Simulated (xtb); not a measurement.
The aim was a calculation of H5GeSi (SMILES [SiH2][GeH3]), doublet, geometry from GFN2-xTB, atoms displaced at random by about 0.06 Å a coordinate with GFN2-xTB in xtb.

Here is a job for xtb.
```
$ xtb mol.xyz --gfn 2 --chrg 0 --uhf 1 --hess --json

# file mol.xyz
7

Si     1.52239421    -0.08951802     0.20141067
Ge    -0.64228405    -0.02002386    -0.05456146
H      2.36550544     1.04154629    -0.21686267
H      2.11551986    -1.33247961    -0.22446256
H     -1.51149546    -0.28685427     1.06784362
H     -1.24595363     1.42562269    -0.27255794
H     -1.40090040    -0.68343201    -1.20903628
```

The log (banner, timings and long lists left out):

```
   ID    Z sym.   atoms
    1   14 Si     1
    2   32 Ge     2
    3    1 H      3-7

           -------------------------------------------------
          |                Calculation Setup                |
           -------------------------------------------------

           -------------------------------------------------
          |                 G F N 2 - x T B                 |
           -------------------------------------------------

          ...................................................
          :                      SETUP                      :
          :.................................................:
          :  # basis functions                  25          :
          :  # atomic orbitals                  23          :
          :  # shells                           11          :
          :  # electrons                        13          :
          :  max. iterations                   250          :
          :  Hamiltonian                  GFN2-xTB          :
          :  restarted?                      false          :
          :  GBSA solvation                  false          :
          :  PC potential                    false          :
          :  electronic temp.          300.0000000     K    :
          :  accuracy                    1.0000000          :
          :  -> integral cutoff          0.2500000E+02      :
          :  -> integral neglect         0.1000000E-07      :
          :  -> SCF convergence          0.1000000E-05 Eh   :
          :  -> wf. convergence          0.1000000E-03 e    :
          :  Broyden damping             0.4000000          :
          :  net charge                          0          :
          :  unpaired electrons                  1          :
          ...................................................

 iter      E             dE          RMSdq      gap      omega  full diag
   1     -6.1130092 -0.611301E+01  0.111E+01    2.06       0.0  T
   2     -6.1572360 -0.442268E-01  0.427E+00    2.55       1.0  T
   3     -6.1726039 -0.153679E-01  0.432E+00    2.31       1.0  T
   4     -6.1837348 -0.111310E-01  0.106E+00    2.45       1.0  T
   5     -6.1862923 -0.255749E-02  0.416E-01    2.40       1.0  T
   6     -6.1863736 -0.813030E-04  0.782E-02    2.41       1.0  T
   7     -6.1863747 -0.111554E-05  0.490E-02    2.41       1.0  T
   8     -6.1863747  0.309239E-07  0.207E-02    2.41       1.8  T
   9     -6.1863750 -0.267747E-06  0.651E-03    2.41       5.8  T
[...]
         :: total energy              -6.131188960316 Eh    ::
[...]
       2    299.26    -0.42369 ( 99.92%)    -0.52628 (  0.08%)    -0.42377
   ------------------------------------------------------------------------

   temp. (K)  partition function   enthalpy   heat capacity  entropy
                                   cal/mol     cal/K/mol   cal/K/mol   J/K/mol
 298.15  VIB   2.85                 1225.476      9.789      6.195
         ROT  0.260E+05              888.752      2.981     23.185
         INT  0.743E+05             2114.229     12.770     29.380
         TR   0.105E+28             1481.254      4.968     39.867
         TOT                        3595.4825    17.7381    69.2469   289.7292

       T/K    H(0)-H(T)+PV         H(T)/Eh          T*S/Eh         G(T)/Eh
   ------------------------------------------------------------------------
    298.15    0.572977E-02    0.415126E-01    0.329015E-01    0.861119E-02
   ------------------------------------------------------------------------

         :::::::::::::::::::::::::::::::::::::::::::::::::::::
         ::                  THERMODYNAMIC                  ::
         :::::::::::::::::::::::::::::::::::::::::::::::::::::
         :: total free energy          -6.122577774867 Eh   ::
         ::.................................................::
         :: total energy               -6.131188960317 Eh   ::
         :: zero point energy           0.035782869935 Eh   ::
         :: G(RRHO) w/o ZPVE           -0.027171684485 Eh   ::
         :: G(RRHO) contrib.            0.008611185450 Eh   ::
         :::::::::::::::::::::::::::::::::::::::::::::::::::::
imag cut-off (cm-1) :    5.00
 found            1  significant imaginary frequency
 writing imag mode distorted coords to xtbhess.xyz
 for further optimization.

           -------------------------------------------------
          | TOTAL ENERGY               -6.131188960317 Eh   |
          | TOTAL ENTHALPY             -6.089676324382 Eh   |
          | TOTAL FREE ENERGY          -6.122577774867 Eh   |
          | GRADIENT NORM               0.088095052800 Eh/α |
          | HOMO-LUMO GAP               2.407009100185 eV   |
           -------------------------------------------------
########################################################################
[WARNING] Runtime exception occurred
-1- hessian_numhess: Hessian on incompletely optimized geometry!
########################################################################

normal termination of xtb
```

Find the mistake and give the fix.

--hess was run on a geometry that wasn't optimised. The run ends without an error, but with the wrong result: -6.13119 Eh against -6.14278 Eh for the correct input (7.27 kcal/mol). Signs: gap 2.41 eV in place of 2.76 eV; gradient norm 0.088 Eh/bohr in place of 0.000 Eh/bohr. Mend: use --ohess. Here the optimised structure still has one small imaginary mode (42i cm⁻¹, against 230i cm⁻¹ before), so it is not yet a confirmed minimum: reoptimise from the distorted coordinates in xtbhess.xyz and check the frequencies again.
```diff
-$ xtb mol.xyz --gfn 2 --chrg 0 --uhf 1 --hess --json
+$ xtb mol.xyz --gfn 2 --chrg 0 --uhf 1 --ohess --json
```
